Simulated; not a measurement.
Values are calculated unless marked as measured or tabulated.
The mendelevium ion Md2+, 99 electrons, occupied as [Rn] 5f13.

Level of theory: non-relativistic Kohn-Sham, revTPSS, spin-polarised, spherical densities, point nucleus; open shells are filled with parallel spins first (spin-orbit coupling, left out, can overturn this in heavy ions); meta-GGA in the generalised Kohn-Sham scheme; relativity is left out, which matters for an element this heavy (a radial shooting solver on a logarithmic mesh with Libxc functionals).

Energy parts (eV):
total: -871651.78
kinetic: 871490.57
electron-nucleus: -2067801.43
Hartree: 338408.59
exchange-correlation: -13749.52

Orbitals (lengths in bohr, moments of r in powers of bohr):
orbital  occ.  eigenvalue (eV)      <r^2>
1s up       1        -122011.8  0.0002988
1s down     1        -122011.8  0.0002988
2s up       1        -21565.60   0.004557
2s down     1        -21565.58   0.004557
2p up       3        -20924.08   0.003339
2p down     3        -20924.07   0.003339
3s up       1        -5604.905    0.02707
3s down     1        -5604.703    0.02707
3p up       3        -5286.170    0.02459
3p down     3        -5285.984    0.02459
3d up       5        -4694.778    0.01843
3d down     5        -4694.637    0.01843
4s up       1        -1486.367     0.1176
4s down     1        -1486.302     0.1176
4p up       3        -1334.343     0.1169
4p down     3        -1334.268     0.1169
4d up       5        -1050.847     0.1133
4d down     5        -1050.746     0.1133
4f up       7        -654.1724     0.1009
4f down     7        -654.0039     0.1009
5s up       1        -331.9522     0.4752
5s down     1        -331.3525     0.4750
5p up       3        -269.6822     0.5108
5p down     3        -269.0578     0.5105
5d up       5        -159.1521     0.6118
5d down     5        -158.4826     0.6116
5f up       7         -28.1015      1.191
5f down     6         -27.4525      1.202
6s up       1         -53.2794      2.513
6s down     1         -52.9139      2.526
6p up       3         -36.4903      3.210
6p down     3         -36.2140      3.231
6d up       0         -13.6380      7.351
6d down     0         -13.5341      7.437

The highest occupied level is 5f down at -27.453 eV. Spin moment in Bohr magnetons: 1. For comparison, the ionisation energy in NIST's Atomic Spectra Database is 24.3 eV (semi-empirical). In exact Kohn-Sham theory the highest level is minus the ionisation energy, but local and semilocal functionals leave it too shallow, through self-interaction and a potential that decays too fast; potentials with the right tail come closer. The spin density at the nucleus is 0.173 e/bohr^3 (1s 0.001, 2s -0.085, 3s -0.239, 4s -0.025, 5s -0.501, 6s 1.022). Virial ratio -V/T = 2.00018. The density falls to 0.001 e/bohr^3 at r = 3.50 bohr. The electron density at the nucleus is 7.462e+05 e/bohr^3.

The calculation behind this needed 0.2 s (wall time) on one thread (processor not recorded).
